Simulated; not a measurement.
Consider the formal hydrolysis of a C–Sn bond: `N=[C](S)[SnH3]` + H₂O → `N=C(O)S` + `[SnH4]`.

Calculated with an electronic-structure code (gas phase, PBE0-D4/def2-TZVP geometries, no zero-point term in ΔE). CBS: MP2 limit from def2 TZ/QZ plus the TZ coupled-cluster correction, frozen cores. This one scheme is used for every species. DFT in def2-TZVPP. B3LYP here is the variant with VWN-RPA as its local correlation; programs differ in this. def2 core potentials past Kr. For Sn outer-core shells are correlated without core-valence functions, which leaves a few kJ/mol of doubt a bond. One conformer a species, not always the lowest.

`N=[C](S)[SnH3]`:

Cartesian coordinates in Å:
```
N -0.927 -0.435 -1.770
C -0.105 -0.534 -0.816
S 1.073 -1.845 -0.933
Sn -0.044 0.771 0.922
H -1.578 0.337 -1.645
H 1.714 -1.596 0.219
H -1.301 1.897 0.671
H -0.305 -0.140 2.339
H 1.472 1.546 1.012
```

H₂O:

```xyz
3

O    -0.008   -0.338   -0.193
H    -0.348   -0.159    0.686
H     0.356    0.497   -0.493
```

`N=C(O)S`:

Z-matrix (Å, degrees):
```
C
O 1 1.340
S 1 1.770 2 107.7
N 1 1.259 2 121.1 3 -180.0
H 2 0.968 1 105.9 3 180.0
H 3 1.340 1 95.0 2 180.0
H 4 1.012 1 113.9 2 180.0
```

`[SnH4]`:

Cartesian coordinates in Å:
```
Sn 0.000 0.000 0.000
H -1.662 -0.273 0.260
H 0.490 1.384 0.864
H 0.283 0.239 -1.663
H 0.888 -1.350 0.539
```

Q: Is it downhill or uphill in electronic energy at CCSD(T)/CBS, and by how much? (An estimate is asked.)

A: the program gave: Uphill: ΔE = +0.08 eV.

Q: What do these levels give: PBE-D4, B3LYP-D4, B2PLYP, HF/def2-TZVPP, HF/CBS(def2), CCSD/CBS(def2)? (Estimate.)

A: The calculation gave: PBE-D4 -0.12, B3LYP-D4 -0.11, B2PLYP -0.12, HF/def2-TZVPP -0.32, HF/CBS(def2) -0.30, CCSD/CBS(def2) 0.05 eV.

Largest T1 diagnostic among the species: 0.015.

In def2-TZVPP, CCSD(T) changes the Hartree–Fock value by +0.29 eV (the triples alone add +0.03 eV) and MP2 changes it by +0.35 eV. The D4 term adds +0.08 eV with B3LYP and +0.05 eV with PBE0; it sums over pairs of atoms, weighted by their polarisabilities, and B3LYP, whose exchange is more repulsive, gets the larger term.

Wall-clock times of runs on species here (3 to 9 atoms): PBE-D4/def2-TZVPP single point (4 runs), 0.25 to 2.3 s each on 2 to 4 threads; PBE0-D4/def2-TZVPP single point (4 runs), 0.2 to 2.5 s each on 2 to 4 threads; B3LYP-D4/def2-TZVPP single point (4 runs), 0.25 to 3.4 s each on 2 to 4 threads; PBE0-D4/def2-TZVP relaxation (4 runs), 0.8 to 51 s each on 2 to 4 threads; PBE0-D4/def2-TZVP vibrational analysis (3 runs), 0.8 to 88 s each on 2 threads; CCSD(T)/def2-TZVPP single point (4 runs), 0.3 to 91 s each on 2 to 4 threads. They ran on various AMD EPYC and Arm Neoverse processors (where recorded). Some hosts were shared, so the times are rough. The program was a development build.
